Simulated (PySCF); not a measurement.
## Induced dipoles and field energies

Species: ZnBr2(SMe2)2, C₄H₁₂Br₂S₂Zn (singlet state).
Cartesian coordinates in Å at the PBE0-D3(BJ)/def2-SVP level; atoms count from 1:
```
atom  x, y, z in Å
Zn1    0.6802   -0.0907    0.5874
Br2    0.3680    0.1212    2.8910
Br3    2.6404   -0.4789   -0.6347
S4    -0.1670    1.9973   -0.4050
C5     1.2505    2.9590    0.1726
C6    -1.4369    2.5014    0.7729
H7     1.3984    2.7961    1.2502
H8     1.0986    4.0242   -0.0487
H9     2.1238    2.5771   -0.3743
H10   -1.1192    2.2511    1.7961
H11   -1.6423    3.5750    0.6621
H12   -2.3431    1.9313    0.5271
S13   -0.8621   -1.8470   -0.1761
C14    0.1130   -3.1823    0.5549
C15   -0.4160   -2.0078   -1.9180
H16    1.1642   -3.0886    0.2444
H17   -0.3017   -4.1559    0.2599
H18    0.0419   -3.0586    1.6444
H19    0.6716   -1.8902   -2.0375
H20   -0.7622   -2.9775   -2.3014
H21   -0.9311   -1.2000   -2.4553
```

Level: CAM-B3LYP/def2-SVPD (PySCF); nuclei fixed, core orbitals frozen in the response. Permanent dipole (-4.139, 0.595, -3.128) D (1 au = 2.5417 D). Static polarisability (au):

```
x   153.48  -0.93  -5.12
y    -0.93 168.49   4.36
z    -5.12   4.36 159.64
```

Only the terms in μ and α are kept: μ(F) = μ + αF and ΔE = −μ·F − ½ F·αF.

A field of 0.01 au (0.514 V/Å) is applied along each axis in both senses. Find the induced dipole, the size of the total dipole and the two energy terms.

| field along | induced x (D) | induced y (D) | induced z (D) | total size (D) | −μ·F (kJ/mol) | −½F·αF (kJ/mol) |
| --- | --- | --- | --- | --- | --- | --- |
| +x | 3.901 | -0.024 | -0.130 | 3.316 | +42.754 | -20.148 |
| −x | -3.901 | 0.024 | 0.130 | 8.603 | -42.754 | -20.148 |
| +y | -0.024 | 4.283 | 0.111 | 7.087 | -6.146 | -22.119 |
| −y | 0.024 | -4.283 | -0.111 | 6.405 | +6.146 | -22.119 |
| +z | -0.130 | 0.111 | 4.058 | 4.426 | +32.311 | -20.957 |
| −z | 0.130 | -0.111 | -4.058 | 8.243 | -32.311 | -20.957 |

For the field (0.0090, -0.0060, -0.0020) au, what is the induced dipole, and what angle does it make with the field?

αF = (3.551, -2.613, -0.995) D, at 3.4° to the field. The polarisability along this direction, F·αF/F², is 161.37 au, against a mean of 160.54 au.

Which field along μ doubles the dipole in that direction (linear response)?

The polarisability along the dipole is 150.60 au, so F = 2.0545 au / 150.60 au = 0.0136 au = 0.70 V/Å; higher-order terms are ignored.

What field makes μF equal to kT at 100 K?

kT = 0.3167 × 10⁻³ Eh, so F = 0.000154 au = 0.793 MV/cm.

A unit point charge sits 10 Å away. Estimate the induction energy −αe²/2R⁴ with the mean polarisability, treating the molecule as a point.

R = 18.90 bohr, so the energy is −160.5/(2 × 18.90⁴) Eh = -1.65 kJ/mol. The charge–dipole term at its most favourable orientation, −μe/R², is -15.1 kJ/mol.

Isolated species at its PBE0-D3(BJ)/def2-SVP geometry, gas phase. The calculation is non-relativistic, for bromine too.

The TDDFT CAM-B3LYP/def2-SVPD run behind this (21 atoms in its input) took 3.5 min of wall time on 2 threads of Intel Xeon Platinum 8488C, with a peak memory of 3.1 GiB. The host was shared, so the time is rough.
